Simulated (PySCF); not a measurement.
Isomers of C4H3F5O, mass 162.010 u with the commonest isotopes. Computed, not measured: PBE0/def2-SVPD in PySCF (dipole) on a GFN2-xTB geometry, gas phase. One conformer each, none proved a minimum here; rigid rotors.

**Question.** Order these by rotational constant C, largest first.
A. `[F:1][CH2:2][O:3]/[C:4]([F:5])=[CH:6]/[C:7]([F:8])([F:9])[F:10]` with F1–C2–O3–C4 180°, C2–O3–C4–F5 0°
B. `[F:1][CH:2]([F:3])[O:4]/[CH:5]=[CH:6]\[C:7]([F:8])([F:9])[F:10]` with F1–C2–O4–C5 100°, C2–O4–C5–C6 -175°
C. `C(F)([C@H]1OCC1(F)F)(F)F`
D. `[F:1][CH2:2][C:3]([F:4])([F:5])[C@@:6]1([F:7])[O:8][C@H:9]1[F:10]` with F1–C2–C3–F4 -84°, C2–C3–C6–F7 59°

**Answer.** D (1149 MHz), C (963.7 MHz), B (604.4 MHz), A (525.8 MHz).

**Question.** Order these by out-of-plane moment Σ m c² = (Ia + Ib − Ic)/2, largest first.
A. `C1(CO[C@@H]1C(F)(F)F)(F)F`
B. `[F:1][CH2:2][C:3]([F:4])([F:5])[C@@:6]1([F:7])[O:8][C@@H:9]1[F:10]` with F1–C2–C3–F4 -74°, C2–C3–C6–F7 53°
C. `[F:1][CH2:2][O:3]/[C:4]([F:5])=[CH:6]/[C:7]([F:8])([F:9])[F:10]` with F1–C2–O3–C4 180°, C2–O3–C4–F5 0°
D. `[F:1][CH:2]([F:3])[O:4]/[CH:5]=[CH:6]\[C:7]([F:8])([F:9])[F:10]` with F1–C2–O4–C5 100°, C2–O4–C5–C6 -175°
E. `[F:1][CH2:2][C:3]([F:4])([F:5])[C@@:6]1([F:7])[O:8][C@H:9]1[F:10]` with F1–C2–C3–F4 -84°, C2–C3–C6–F7 59°

**Answer.** E (140.17 u·Å²), B (105.34 u·Å²), A (83.60 u·Å²), D (75.85 u·Å²), C (45.41 u·Å²).

**Question.** Order these by radius of gyration √(Σ m r²/M), smallest first.
A. `[F:1][CH:2]([F:3])[O:4]/[CH:5]=[CH:6]\[C:7]([F:8])([F:9])[F:10]` with F1–C2–O4–C5 100°, C2–O4–C5–C6 -175°
B. `[F:1][CH2:2][C:3]([F:4])([F:5])[C@@:6]1([F:7])[O:8][C@@H:9]1[F:10]` with F1–C2–C3–F4 -74°, C2–C3–C6–F7 53°
C. `FC(F)(F)[C@H]1OCC1(F)F`
D. `[F:1][CH2:2][O:3]/[C:4]([F:5])=[CH:6]/[C:7]([F:8])([F:9])[F:10]` with F1–C2–O3–C4 180°, C2–O3–C4–F5 0°
E. `[F:1][CH2:2][C:3]([F:4])([F:5])[C@@:6]1([F:7])[O:8][C@H:9]1[F:10]` with F1–C2–C3–F4 -84°, C2–C3–C6–F7 59°

**Answer.** E (1.892 Å), C (1.937 Å), B (1.965 Å), A (2.373 Å), D (2.493 Å).

```csv
SMILES,point group,Ia (u·Å²),Ib (u·Å²),Ic (u·Å²),κ,μa (D),μb (D),μc (D)
FC(F)(F)[C@H]1OCC1(F)F,C1,231.47,460.16,524.43,-0.78,1.76,1.08,0.20
FCC(F)(F)[C@@]1(F)O[C@H]1F,C1,313.05,407.32,440.03,-0.60,0.87,0.79,1.36
FC(F)O/C=C\C(F)(F)F,C1,168.85,819.03,836.17,-0.99,1.29,2.41,3.39
FCC(F)(F)[C@@]1(F)O[C@@H]1F,C1,274.48,456.48,520.29,-0.69,1.94,0.93,0.70
FCO/C(F)=C/C(F)(F)F,Cs,140.23,911.80,961.20,-0.98,2.57,0.67,0.00
```

Run times: 5 timed runs behind this (TDDFT PBE0/def2-SVPD; inputs of 13 atoms) took 1.9 to 2.1 min of wall time each (median 1.9 min), on one thread of Arm Neoverse N1. The hosts were shared with other jobs.
